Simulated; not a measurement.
Reactions of `N=CB[SiH3]`.

Isolated molecules relaxed with PBE0-D4/def2-TZVP; ΔE leaves out vibrations. CCSD(T)/CBS adds triple-zeta CCSD(T) − MP2 to the extrapolated MP2 energy (def2 sets, frozen cores). DFT in def2-TZVPP. def2 core potentials past Kr. For Sb outer-core shells are correlated without core-valence functions, which leaves a few kJ/mol of doubt a bond. One conformer a species, not always the lowest.

| reaction | CCSD(T)/CBS(def2) (kcal/mol) |
| --- | --- |
| `N=CB[SiH3]` + `C=C(O)C(F)F` → `C=C(O)B[SiH3]` + `N=CC(F)F` | -8.8 |
| `N=CB[SiH3]` + `CC(F)OCO` → `OCOB[SiH3]` + `CC(F)C=N` | -36.8 |
| `N=CB[SiH3]` + `NCOCO` → `N=CBO` + `NCOC[SiH3]` | -54.6 |
| `N=CB[SiH3]` + `[NH2][SbH][SiH3]` → `N=CBN` + `[SiH3][SbH][SiH3]` | -57.6 |
| `N=CB[SiH3]` + `C/N=C(/O)C=O` → `O=CB[SiH3]` + `CN=C(O)C=N` | ? |

Question: Fill in the missing values. (An estimate is asked.)

Answer: the program gave: `N=CB[SiH3]` + `C/N=C(/O)C=O` → `O=CB[SiH3]` + `CN=C(O)C=N`: -1.7 kcal/mol.

Largest T1 diagnostic: 0.021, for `O=CB[SiH3]`.

Wall-clock times of runs on species here: CCSD(T)/def2-TZVPP single point (16 runs), 4.5 s to 5.1 min each. They ran on 2 to 4 threads of various AMD EPYC, Arm Neoverse and Intel Xeon processors, plus one NVIDIA H100 GPU for one of the runs. Shared hosts and GPUs; development build.
